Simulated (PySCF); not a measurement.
A side-by-side comparison of computed properties.

First species: C₅H₄ClN.
SMILES with atom numbers: `[N:1]#[C:2][C:3]#[C:4][CH2:5][CH2:6][Cl:7]` (hydrogens: H8, H9 on C5; H10, H11 on C6)

Second species: C5H10OSSi.
SMILES: `C=C1[C@@H](OC)[Si@H]1SC`

Levels: PBE0/pcSseg-1 for dipole moment, HOMO energy, LUMO energy and HOMO–LUMO gap; GFN2-xTB for rotational constant A and rotational constant C. Geometries: GFN2-xTB. Each species is one conformer at its optimised geometry, gas phase, non-relativistic unless stated. Electronic properties by PySCF.

Dipoles, sizes and rotational constants follow the conformer. The torsions of the flexible species, by atom-mapped SMILES:
- `[N:1]#[C:2][C:3]#[C:4][CH2:5][CH2:6][Cl:7]`: C4–C5–C6–Cl7 180°
- `[CH2:1]=[C:2]1[C@@H:3]([O:4][CH3:5])[Si@H:6]1[S:7][CH3:8]`: C2–C3–O4–C5 -68°, C3–Si6–S7–C8 -44°

Values for the first species:

```
Dipole moment         : 3.03 D
HOMO energy           : -8.67 eV
LUMO energy           : -1.58 eV
HOMO–LUMO gap         : 7.09 eV
Rotational constant A : 20.077 GHz
Rotational constant C : 0.582 GHz
```

Question: Estimate the same properties for the second species, and the change in each.

Answer: 
```
             property       first     second  second less first
        dipole moment      3.03 D     1.93 D            -1.10 D
          HOMO energy    -8.67 eV   -6.62 eV           +2.05 eV
          LUMO energy    -1.58 eV   -1.00 eV           +0.58 eV
        HOMO–LUMO gap     7.09 eV    5.62 eV           -1.47 eV
rotational constant A  20.077 GHz  1.966 GHz        -18.111 GHz
rotational constant C   0.582 GHz  0.798 GHz         +0.216 GHz
```

On the first: The dipole matches unit charges of opposite sign 0.63 Å apart (1 e·Å = 4.8032 D).

On the second: In atomic units the dipole is 0.76 e·bohr (1 au = 2.5417 D).

Two timed runs behind this (PBE0/pcSseg-1 NMR shielding; inputs of 11 to 18 atoms) needed 17 s of wall time each, on one thread of AMD EPYC 9R45 or Arm Neoverse V1. The hosts were shared with other jobs, which can slow a run.
